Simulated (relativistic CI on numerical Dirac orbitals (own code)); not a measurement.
# Sensitivity of the levels of Mc³²⁺ to α and to the nuclear radius

Method of calculation: Dirac-Coulomb-Breit CI, orbitals from a KLI potential per configuration, derivatives by finite differences, unscaled Slater integrals, QED left out (own radial code, finite nucleus).

Configurations in the expansion (outside the closed core [Xe] 4f14 5d10): 5f3 6s2, 5f5, 5f4 6s, 5f 6s2 6p2, 5f2 6s2 6p, 5f 6s2 6d2, 5f2 6s2 6d, 5f 6s2 6p 6d. Levels of other configurations are missing.

With x = (α/α₀)² − 1 an excitation energy changes as ω = ω₀ + qx; K = 2q/ω₀ is the relative enhancement. Terms are leading LS components, so labels can repeat. The field-shift factor is F = δν/δ⟨r²⟩ for the transition from the lowest level.

Lowest level 5f5 4G°_5/2.

| Level | ω₀ (cm⁻¹) | q (cm⁻¹) | K | F (GHz/fm²) |
| --- | --- | --- | --- | --- |
| 5f5 6H°_7/2 | 61605.9 | 70950 | 2.3 | 30.1 |
| 5f5 6H°_5/2 | 67728.9 | 69320 | 2.05 | 28.2 |
| 5f5 4F°_3/2 | 71346.1 | 69150 | 1.94 | 30.8 |
| 5f4 6s 6I_7/2 | 75502.2 | -1.982e+06 | -52.5 | 16300 |
| 5f5 6F°_1/2 | 79057.5 | 73180 | 1.85 | 28.5 |
| 5f5 6H°_9/2 | 85986.7 | 75660 | 1.76 | 43.4 |
| 5f5 2L°_15/2 | 86212.6 | 66010 | 1.53 | 35.7 |
| 5f4 6s 6I_9/2 | 90631.3 | -1.972e+06 | -43.5 | 16200 |
| 5f5 4I°_11/2 | 93101.7 | 71090 | 1.53 | 48.1 |
| 5f5 4L°_13/2 | 96611.7 | 70310 | 1.46 | 49.8 |
| 5f5 6F°_7/2 | 99506.7 | 80690 | 1.62 | 56.2 |
| 5f4 6s 4F_3/2 | 105981.9 | -1.984e+06 | -37.4 | 16300 |
| 5f4 6s 4F_5/2 | 111156.4 | -1.978e+06 | -35.6 | 16200 |
| 5f5 4G°_9/2 | 111364.6 | 78950 | 1.42 | 56.6 |
| 5f5 4P°_5/2 | 119704.3 | 75010 | 1.25 | 63.3 |
| 5f5 4G°_11/2 | 124898.7 | 77860 | 1.25 | 72.8 |
| 5f5 4P°_3/2 | 130917.2 | 68040 | 1.04 | 69.9 |
| 5f5 6H°_9/2 | 141413.8 | 105500 | 1.49 | 168 |
| 5f5 6F°_5/2 | 143664.9 | 126900 | 1.77 | 133 |
| 5f4 6s 6I_11/2 | 145862.0 | -1.915e+06 | -26.3 | 16400 |
| 5f4 6s 6I_9/2 | 147677.3 | -1.918e+06 | -26 | 16300 |
| 5f5 4F°_3/2 | 149094.7 | 127100 | 1.7 | 134 |
| 5f5 4M°_15/2 | 149843.7 | 137500 | 1.84 | 74.6 |

At this charge transitions that keep the count of f electrons are usually good to a few per cent. Terms inside the open d or f shell come out 10 to 20 % too wide with unscaled integrals. Levels that differ in their count of f electrons can be misplaced by several ten thousand cm⁻¹, since the correlation energy of f electrons is missing or only estimated; rates across such gaps can be off by orders of magnitude.
